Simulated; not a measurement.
Reaction (formal exchange of groups at a B–O bond): `CBO[SiH](N)F` + `CBO` → `CBCBO` + `N[SiH](O)F`

Gas-phase electronic energies from the program, PBE0-D4/def2-TZVP geometries. CCSD(T)/CBS adds triple-zeta CCSD(T) − MP2 to the extrapolated MP2 energy (def2 sets, frozen cores). This one scheme is used for every species. Functionals use def2-TZVPP. B3LYP here is the variant with VWN-RPA as its local correlation; programs differ in this. Each species was taken in one conformer, which may not be the lowest.

CCSD(T)/CBS gives +123.3 kJ/mol.

**Question.** Another level gave +118.3 kJ/mol. Which?
A. HF/def2-TZVPP
B. PBE/def2-TZVPP
C. r2SCAN/def2-TZVPP
D. B3LYP/def2-TZVPP

**Answer.** B. PBE 118.3, r2SCAN 123.1, B3LYP 131.1, HF/def2-TZVPP 141.5 kJ/mol.

Largest T1 diagnostic among the species: 0.012.

In def2-TZVPP, CCSD(T) changes the Hartree–Fock value by −16.3 kJ/mol (the triples alone add −1.7 kJ/mol) and MP2 changes it by −18.1 kJ/mol.

CCSD(T)/CBS has its own doubt, a few kJ/mol and more with outer-core shells, so smaller differences from it don't rank the levels.

Wall-clock times of runs on species here: PBE0-D4/def2-TZVP vibrational analysis (2 runs), 39 to 80 s each. They ran on 2 threads of AMD EPYC 7R13 (where recorded). Some shared hosts; development build.
